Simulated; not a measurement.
Reactions of `N#[C][In]([F])[Cl]`.

Gas-phase electronic energies from the program, PBE0-D4/def2-TZVP geometries. CBS: MP2 limit from def2 TZ/QZ plus the TZ coupled-cluster correction, frozen cores. This one scheme is used for every species. DFT in def2-TZVPP. B3LYP here is the variant with VWN-RPA as its local correlation; programs differ in this. Elements past krypton have def2 core potentials. For Ge, In, Se, Sn outer-core shells are correlated without core-valence functions, which leaves a few kJ/mol of doubt a bond. Scalar relativity is left out up to krypton. Each species was taken in one conformer, which may not be the lowest.

```json
{"reaction": "`N#[C][In]([F])[Cl]` + `Cl[SiH2]S[Si](Cl)(Cl)Cl` → `N#[C][In]([Cl])[Cl]` + `F[Si](Cl)(Cl)S[SiH2]Cl`", "CCSD(T)/CBS(def2) (eV)": "?"}
{"reaction": "`N#[C][In]([F])[Cl]` + `[AlH2][SeH]` → `[F][In]([Cl])[SeH]` + `N#[C][AlH2]`", "CCSD(T)/CBS(def2) (eV)": "-0.36"}
{"reaction": "`N#[C][In]([F])[Cl]` + CH₃SH → `CSC#N` + `[F][InH][Cl]`", "CCSD(T)/CBS(def2) (eV)": "?"}
{"reaction": "`N#[C][In]([F])[Cl]` + `[F][Ge]([F])([F])[Cl]` → `[F][In]([F])[Cl]` + `N#[C][Ge]([F])([F])[Cl]`", "CCSD(T)/CBS(def2) (eV)": "0.41"}
{"reaction": "`N#[C][In]([F])[Cl]` + `c1ccoc1` → `N#Cc1ccco1` + `[F][InH][Cl]`", "CCSD(T)/CBS(def2) (eV)": "0.27"}
{"reaction": "`N#[C][In]([F])[Cl]` + `C=CCC` → `C[CH2][In]([F])[Cl]` + `C=CC#N`", "CCSD(T)/CBS(def2) (eV)": "-0.02"}
{"reaction": "`N#[C][In]([F])[Cl]` + `C[SiH](F)Cl` → `[F][In]([Cl])[Cl]` + `C[SiH](F)C#N`", "CCSD(T)/CBS(def2) (eV)": "-0.14"}
{"reaction": "`N#[C][In]([F])[Cl]` + `C=[CH][SnH2][CH3]` → `C=[CH][In]([F])[Cl]` + `[CH3][SnH2][C]#N`", "CCSD(T)/CBS(def2) (eV)": "-0.33"}
{"reaction": "`N#[C][In]([F])[Cl]` + GeH₄ → `[F][In]([Cl])[GeH3]` + `C#N`", "CCSD(T)/CBS(def2) (eV)": "-0.56"}
{"reaction": "`N#[C][In]([F])[Cl]` + `C[O][GeH]([OH])[F]` → `N#[C][In]([F])[F]` + `C[O][GeH]([OH])[Cl]`", "CCSD(T)/CBS(def2) (eV)": "?"}
```

Problem. Fill in the missing values. (An estimate is asked.)

Solution. The calculation gave: `N#[C][In]([F])[Cl]` + `Cl[SiH2]S[Si](Cl)(Cl)Cl` → `N#[C][In]([Cl])[Cl]` + `F[Si](Cl)(Cl)S[SiH2]Cl`: -1.12 eV; `N#[C][In]([F])[Cl]` + CH₃SH → `CSC#N` + `[F][InH][Cl]`: +0.41 eV; `N#[C][In]([F])[Cl]` + `C[O][GeH]([OH])[F]` → `N#[C][In]([F])[F]` + `C[O][GeH]([OH])[Cl]`: +0.59 eV.

Largest T1 diagnostic: 0.017, for `N#[C][In]([F])[F]`.

Wall times of runs on species here (3 to 12 atoms): PBE0-D4/def2-TZVPP single point (30 runs), 0.3 to 9 s each on 2 to 4 threads, plus one NVIDIA H100 GPU for 2 of the runs; PBE0-D4/def2-TZVP relaxation (30 runs), 1.3 to 91 s each on 2 to 4 threads, plus one NVIDIA H100 GPU for 3 of the runs; CCSD(T)/def2-TZVPP single point (30 runs), 0.6 s to 5.2 min each on 2 to 4 threads, plus one NVIDIA H100 GPU for 3 of the runs; PBE0-D4/def2-TZVP vibrational analysis (27 runs), 3.6 s to 4.6 min each on 2 to 4 threads. They ran on various AMD EPYC, Arm Neoverse and Intel Xeon processors (where recorded). Some hosts and some GPUs were shared with other jobs. The program was a development build.
